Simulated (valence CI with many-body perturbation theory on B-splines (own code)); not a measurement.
## Mt VII: electric-dipole lines

Computed by configuration interaction combined with many-body perturbation theory (CI+MBPT): three valence electrons over a frozen Dirac-Fock core [Rn] 5f14, radial functions for each j: 7 s, 7 p, 8 d, 6 f, 4 g, 1 h, with the one-electron correlation potential Σ1, the two-electron term Σ2, the three-electron term Σ3, Breit, model QED; selected CI, second order for the rest (own B-spline code, finite nucleus).

No measured levels were compared; by estimate terms of the open shell hold to 2 to 4 % of their energy, and close levels can change places; different configurations can be misplaced against each other by 1,000 to 8,000 cm⁻¹. The list stops below the first excitations out of the core. The start configuration was taken from a lighter ion of the sequence.

Lines 51 to 100 of 562 in falling wavelength, among levels below 260180 cm⁻¹, chosen from the strongest by gf and those to the six lowest levels. Wavelengths and rates use the calculated energies, so an error of 2000 cm⁻¹ moves a line at 1181 Å by 2.4 % and its rate by three times that or more. Electric multipoles are in the length gauge, E1 and E2 with the static RPA response of the core. Weak lines are less certain than strong ones. Lines between different terms over intervals too small for the method are left out, as are lines whose strength nearly cancels. Where a level lies close to another of its J and parity, the split of strength between their lines is uncertain.

Levels are named by their leading jj configuration (3d3/2^4 stands for four electrons in 3d with j = 3/2), which in mixed levels can hold well under half, so a name can repeat and another be missing. Letters in brackets count levels of one name in rising energy.

| λ vac (Å) | Upper | Lower | A (s⁻¹) | S (a.u.) with core polarisation | S without |
| --- | --- | --- | --- | --- | --- |
| 1181 | (6d5/2^2 7p1/2) J=3/2 | (6d5/2^2 7s) J=5/2 | 7.43e+08 | 2.42e+00 | 3.40e+00 |
| 1172 | (6d5/2^2 7p1/2) J=5/2 | (6d5/2^2 7s) J=5/2 | 3.37e+08 | 1.61e+00 | 2.26e+00 |
| 1169 | (6d3/2 6d5/2 7p1/2) J=9/2 | (6d3/2 6d5/2 7s) J=9/2 | 5.24e+08 | 4.14e+00 | 5.82e+00 |
| 1163 | (6d3/2 6d5/2 7p1/2) J=1/2 | (6d3/2 6d5/2 7s) J=3/2 [a] | 6.75e+08 | 1.05e+00 | 1.48e+00 |
| 1162 | (6d3/2 6d5/2 7p1/2) J=7/2 [a] | (6d3/2 6d5/2 7s) J=7/2 [a] | 5.16e+08 | 3.20e+00 | 4.50e+00 |
| 1162 | (6d3/2 6d5/2 7p1/2) J=3/2 [b] | (6d3/2 6d5/2 7s) J=5/2 [b] | 4.11e+07 | 1.27e-01 | 1.78e-01 |
| 1151 | (6d3/2 6d5/2 7p1/2) J=3/2 [a] | (6d3/2 6d5/2 7s) J=5/2 [a] | 3.32e+08 | 9.98e-01 | 1.41e+00 |
| 1151 | (6d5/2^2 7p1/2) J=7/2 | (6d5/2^2 7s) J=9/2 | 7.91e+08 | 4.76e+00 | 6.72e+00 |
| 1150 | (6d3/2 6d5/2 7p1/2) J=5/2 [a] | (6d3/2 6d5/2 7s) J=7/2 [a] | 6.89e+08 | 3.10e+00 | 4.37e+00 |
| 1137 | (6d3/2 6d5/2 7p1/2) J=5/2 [b] | (6d3/2 6d5/2 7s) J=3/2 [a] | 2.30e+08 | 9.99e-01 | 1.41e+00 |
| 1132 | (6d3/2^2 7p1/2) J=5/2 | (6d3/2 6d5/2^2) J=5/2 [b] | 1.39e+08 | 5.95e-01 | 8.35e-01 |
| 1129 | (6d3/2^2 7p3/2) J=3/2 [a] | (6d5/2^2 7s) J=5/2 | 1.01e+08 | 2.87e-01 | 4.04e-01 |
| 1123 | (6d5/2^2 7p1/2) J=9/2 | (6d5/2^2 7s) J=9/2 | 5.89e+08 | 4.12e+00 | 5.79e+00 |
| 1121 | (6d3/2 6d5/2 7p1/2) J=7/2 [b] | (6d3/2 6d5/2 7s) J=9/2 | 8.27e+08 | 4.60e+00 | 6.45e+00 |
| 1117 | (6d3/2 6d5/2 7p1/2) J=3/2 [a] | (6d5/2^3) J=5/2 | 1.21e+08 | 3.32e-01 | 4.65e-01 |
| 1112 | (6d3/2^2 7p3/2) J=5/2 | (6d5/2^2 7s) J=5/2 | 9.77e+07 | 3.97e-01 | 5.55e-01 |
| 1104 | (6d3/2^2 7p1/2) J=3/2 | (6d3/2^2 7s) J=3/2 | 2.94e+08 | 7.80e-01 | 1.09e+00 |
| 1097 | (6d3/2 6d5/2 7p1/2) J=5/2 [b] | (6d3/2 6d5/2 7s) J=5/2 [a] | 1.31e+08 | 5.11e-01 | 7.14e-01 |
| 1088 | (6d3/2 6d5/2 7p1/2) J=3/2 [b] | (6d3/2 6d5/2 7s) J=3/2 [a] | 4.96e+08 | 1.26e+00 | 1.78e+00 |
| 1067 | (6d3/2 7s 7p1/2) J=3/2 [b] | (6d5/2^2 7s) J=3/2 | 2.37e+07 | 5.67e-02 | 7.76e-02 |
| 1067 | (6d3/2 6d5/2 7p1/2) J=5/2 [b] | (6d5/2^3) J=5/2 | 5.53e+07 | 1.99e-01 | 2.82e-01 |
| 1063 | (6d3/2 6d5/2 7p1/2) J=7/2 [b] | (6d3/2 6d5/2 7s) J=5/2 [a] | 2.85e+07 | 1.35e-01 | 1.89e-01 |
| 1058 | (6d3/2 7s 7p1/2) J=3/2 [a] | (6d5/2^2 7s) J=5/2 | 7.29e+07 | 1.70e-01 | 2.39e-01 |
| 1052 | (6d3/2 6d5/2 7p1/2) J=3/2 [b] | (6d3/2 6d5/2 7s) J=5/2 [a] | 1.66e+08 | 3.82e-01 | 5.39e-01 |
| 1048 | (6d3/2^2 7p1/2) J=5/2 | (6d3/2 6d5/2^2) J=3/2 [a] | 6.12e+07 | 2.09e-01 | 2.93e-01 |
| 1040 | (6d3/2 6d5/2 7p3/2) J=1/2 [a] | (6d5/2^2 7s) J=1/2 | 4.86e+07 | 5.40e-02 | 7.45e-02 |
| 1037 | (6d3/2 6d5/2 7p1/2) J=9/2 | (6d3/2 6d5/2 7s) J=7/2 [a] | 9.99e+07 | 5.50e-01 | 7.72e-01 |
| 1034 | (6d3/2 6d5/2 7p1/2) J=7/2 [b] | (6d5/2^3) J=5/2 | 1.40e+07 | 6.12e-02 | 8.30e-02 |
| 1030 | (6d3/2^2 7p1/2) J=3/2 | (6d3/2 6d5/2^2) J=5/2 [b] | 2.83e+08 | 6.12e-01 | 8.56e-01 |
| 1029 | (6d3/2 6d5/2 7p1/2) J=5/2 [b] | (6d3/2 6d5/2 7s) J=7/2 [a] | 2.40e+08 | 7.76e-01 | 1.08e+00 |
| 1029 | (6d3/2 6d5/2 7p1/2) J=3/2 [a] | (6d3/2^2 7s) J=1/2 | 4.42e+07 | 9.50e-02 | 1.35e-01 |
| 1024 | (6d3/2 6d5/2 7p1/2) J=3/2 [b] | (6d5/2^3) J=5/2 | 6.34e+07 | 1.34e-01 | 1.86e-01 |
| 1001 | (6d5/2^2 7p1/2) J=7/2 | (6d3/2 6d5/2 7s) J=7/2 [b] | 8.89e+07 | 3.52e-01 | 4.98e-01 |
| 980.1 | (6d5/2^2 7p1/2) J=9/2 | (6d3/2 6d5/2 7s) J=7/2 [b] | 6.87e+07 | 3.19e-01 | 4.47e-01 |
| 973.6 | (6d3/2 7s 7p1/2) J=5/2 | (6d5/2^2 7s) J=5/2 | 5.53e+07 | 1.51e-01 | 2.15e-01 |
| 972.5 | (6d3/2 6d5/2 7p1/2) J=7/2 [a] | (6d3/2^2 7s) J=5/2 | 2.67e+08 | 9.69e-01 | 1.36e+00 |
| 964.2 | (6d3/2 6d5/2 7p1/2) J=5/2 [a] | (6d3/2^2 7s) J=5/2 | 1.25e+08 | 3.33e-01 | 4.66e-01 |
| 961.8 | (6d3/2^2 7p1/2) J=5/2 | (6d3/2^2 6d5/2) J=5/2 [b] | 2.12e+07 | 5.57e-02 | 7.83e-02 |
| 960.4 | (6d5/2^2 7p1/2) J=3/2 | (6d3/2 6d5/2 7s) J=3/2 [b] | 3.46e+07 | 6.05e-02 | 8.38e-02 |
| 954.6 | (6d5/2^2 7p1/2) J=5/2 | (6d3/2 6d5/2 7s) J=3/2 [b] | 1.60e+08 | 4.13e-01 | 5.83e-01 |
| 948.8 | (6d3/2 6d5/2 7p1/2) J=3/2 [b] | (6d3/2^2 7s) J=1/2 | 1.14e+08 | 1.92e-01 | 2.69e-01 |
| 928.7 | (6d5/2^2 7p1/2) J=3/2 | (6d3/2 6d5/2 7s) J=5/2 [b] | 1.11e+08 | 1.76e-01 | 2.49e-01 |
| 923.2 | (6d5/2^2 7p1/2) J=5/2 | (6d3/2 6d5/2 7s) J=5/2 [b] | 2.02e+08 | 4.71e-01 | 6.52e-01 |
| 922.9 | (6d5/2^2 7p1/2) J=7/2 | (6d3/2 6d5/2 7s) J=9/2 | 1.07e+08 | 3.33e-01 | 4.72e-01 |
| 916.4 | (6d3/2^2 7p3/2) J=1/2 | (6d3/2 6d5/2 7s) J=3/2 [b] | 8.12e+07 | 6.17e-02 | 8.16e-02 |
| 914.2 | (6d3/2 6d5/2 7p3/2) J=1/2 [a] | (6d5/2^2 7s) J=3/2 | 1.17e+08 | 8.82e-02 | 1.20e-01 |
| 914.2 | (6d3/2^2 7p3/2) J=5/2 | (6d3/2 6d5/2 7s) J=3/2 [b] | 5.26e+07 | 1.19e-01 | 1.58e-01 |
| 910.3 | (6d3/2 6d5/2 7p3/2) J=9/2 [a] | (6d5/2^2 7s) J=7/2 | 8.35e+07 | 3.11e-01 | 4.05e-01 |
| 904.9 | (6d3/2 6d5/2 7p3/2) J=7/2 [a] | (6d5/2^2 7s) J=7/2 | 5.44e+07 | 1.59e-01 | 2.05e-01 |
| 904.9 | (6d5/2^2 7p1/2) J=9/2 | (6d3/2 6d5/2 7s) J=9/2 | 7.72e+07 | 2.82e-01 | 3.96e-01 |

Run time: the calculation behind this took 98 s on one thread of Arm Neoverse V1. The host was shared with other jobs.
